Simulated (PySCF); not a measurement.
Work out the structure from these simulated measurements.

Elements present: C, F and H. Monoisotopic mass: 112.0688 u.

* Triplet: lowest triplet excitation (Tamm–Dancoff): 3.16 eV [TDA CAM-B3LYP/def2-SVPD]
* UV, first state: lowest singlet excitation: 5.65 eV (220 nm, f = 0.773) [TDDFT CAM-B3LYP/def2-SVPD]
* Dipole: 1.93 D [CAM-B3LYP/def2-SVPD]
* Rotational structure: rotational constants A, B, C: 4.130, 1.040, 0.913 GHz [GFN2-xTB]
* NMR, other nuclei: isotropic shieldings of nuclei other than C and H, by class: 398 (1 F) ppm [GIAO PBE0/pcSseg-1]
* 13C NMR: chemical shifts (computed TMS as zero) by class: 144.1 (1 C), 140.7 (1 C), 139.4 (1 C), 135.5 (1 C), 127.0 (1 C), 118.4 (1 C), 94.0 (1 C) ppm [GIAO PBE0/pcSseg-1]

Gas-phase values; electronic properties from PySCF, density fitting. Levels stand in brackets. The structure is a single GFN2-xTB conformer in the gas phase; no vibrational or solvent corrections. NMR classes are plain means over equivalent atoms (diastereotopic ones count apart unless rotation or inversion swaps them), as if these changed places fast.

**Question.** Which formula fits the mass and the elements?

**Answer.** C7H9F (calculated 112.0688). No other formula that holds each of these elements comes within 0.0003 u with a fitting electron parity and a possible valence count.

**Question.** Propose a structure and show how it fits.

**Answer.** Numbering: `[CH2:1]=[CH:2]/[CH:3]=[CH:4]\[C@H:5]([F:6])[CH:7]=[CH2:8]`. Its formula, C7H9F, gives 3 degrees of unsaturation: 0 rings and 3 π bonds in the structure found. 7 carbons fall into 7 classes; from least to most shielded: alkene CH carbon [C7] (144.1 ppm), alkene CH carbon [C4] (140.7 ppm), alkene CH carbon [C2] (139.4 ppm), alkene CH carbon [C3] (135.5 ppm), terminal =CH2 carbon [C1] (127.0 ppm), terminal =CH2 carbon [C8] (118.4 ppm), sp3 C–F carbon [C5] (94.0 ppm). The other shieldings belong to: 398 ppm, alkyl fluorine [F6]. The optimised geometry has point group C1 and is an asymmetric top. Structure: `C(=C)[C@@H](F)/C=C\C=C`. Computed isomers that give other values at the same levels: `C#C[C@@H]1CC[C@H]1CF` (13C chemical shifts (computed TMS as zero) by class: 92.1 (1 C), 91.7 (1 C), 77.6 (1 C), 44.0 (1 C), 26.5 (1 C), 25.1 (1 C), 23.7 (1 C) ppm); `CC1=C(F)[C@@H]2C[C@@H]2C1` (13C chemical shifts (computed TMS as zero) by class: 171.5 (1 C), 114.5 (1 C), 39.5 (1 C), 24.7 (1 C), 19.3 (1 C), 14.9 (1 C), 13.3 (1 C) ppm); `C=C[C@@H]1C(=C)C[C@H]1F` (13C chemical shifts (computed TMS as zero) by class: 151.8 (1 C), 146.5 (1 C), 123.5 (1 C), 117.3 (1 C), 92.2 (1 C), 61.4 (1 C), 40.8 (1 C) ppm). The assignments are read from this structure; whether some other isomer fits the data as well wasn't checked. The mirror image fits equally.

Shape of the structure used: `[CH2:1]=[CH:2]/[CH:3]=[CH:4]\[C@H:5]([F:6])[CH:7]=[CH2:8]`: C1–C2–C3–C4 -177°, C3–C4–C5–F6 -157°, C4–C5–C7–C8 113°.

Wall-clock times with 17 atoms in the input: PBE0/pcSseg-1 NMR shielding (4 runs), 24 to 44 s each; TDDFT CAM-B3LYP/def2-SVPD, 53 s. They ran on one thread of Arm Neoverse V1 or Arm Neoverse V2 (where recorded). This isn't a like-for-like benchmark. Some hosts were shared, so the times are rough.
